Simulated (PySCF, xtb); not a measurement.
B(Cl)3(NH3) (BCl3H3N), SMILES ClB(Cl)Cl.N (of its parts, which are bonded in the computed structure), neutral, multiplicity 1.

xtb with GFN2-xTB at its own geometry gives an orbital gap of 8.50 eV and a dipole moment of 6.39 D.

The structure is a stationary point at PBE0-D3(BJ)/def2-SVP. The structure was generated by enumeration; whether it is a known compound was not checked.

Task: What does M06-2X/def2-TZVP (PySCF) give? (The exact figures need the calculation; the answer reports its results.)

Result: gap 9.67 eV (levels -9.41 and 0.26 eV), dipole 6.18 D.
